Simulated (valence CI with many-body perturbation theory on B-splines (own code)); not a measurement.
Values are calculated unless marked as measured or tabulated.
**Bk XXV: what the settings do**

Level of theory: relativistic CI+MBPT: five valence electrons over a frozen Dirac-Fock core [Xe] 4f14, a basis of 6 s, 6 p, 5 d, 5 f, 1 g functions for each j, with the one-electron correlation potential Σ1 (screened to all orders), the two-electron term Σ2, the three-electron term Σ3, Breit, model QED; selected single and double excitations, second order for the rest, scaled by the run's own slope (own B-spline code, finite nucleus).

No measured levels were compared; by estimate terms of the open shell hold to 2 to 4 % of their energy, and close levels can change places. Only levels of the ground parity were solved; by the run's estimate the other parity begins above the list, which can be wrong where configurations are misplaced.

The reference run has the lowest level (5d3/2^4 5d5/2) J=5/2 and an ionisation energy of 653.233 eV. Its largest variational space holds 10000 state functions.

Levels are named by their leading jj configuration (3d3/2^4 stands for four electrons in 3d with j = 3/2), which in mixed levels can hold well under half, so a name can repeat and another be missing. Letters in brackets count levels of one name in rising energy.

| Level | Reference (cm⁻¹) | Shift (cm⁻¹) |
| --- | --- | --- |
| (5d3/2^3 5d5/2^2) J=5/2 [a] | 92872 | -1389 |
| (5d3/2^3 5d5/2^2) J=7/2 [a] | 116361 | -1376 |
| (5d3/2^3 5d5/2^2) J=3/2 [a] | 119075 | -1378 |
| (5d3/2^3 5d5/2^2) J=11/2 | 122151 | -1390 |
| (5d3/2^3 5d5/2^2) J=9/2 | 129790 | -1410 |
| (5d3/2^3 5d5/2^2) J=5/2 [b] | 135461 | -1436 |
| (5d3/2^3 5d5/2^2) J=1/2 | 140967 | -1476 |
| (5d3/2^3 5d5/2^2) J=7/2 [b] | 144494 | -1405 |
| (5d3/2^3 5d5/2^2) J=3/2 [b] | 175094 | -1513 |
| (5d3/2^2 5d5/2^3) J=5/2 [a] | 208417 | -2714 |
| (5d3/2^2 5d5/2^3) J=7/2 [a] | 224596 | -2780 |
| (5d3/2^2 5d5/2^3) J=11/2 | 228558 | -2788 |

The ionisation energy moves by -2.109 eV.

Question: Which of these changes was made?
A. size limit of the variational space 10000 → 1500
B. scale of Σ1 1 → 0
C. Breit term on → off

Answer: B. scale of Σ1 1 → 0.

Cost: 4 timed runs behind this took 61 to 97 s of wall time each, on one thread of Arm Neoverse V1. The hosts were shared, so the times are rough.
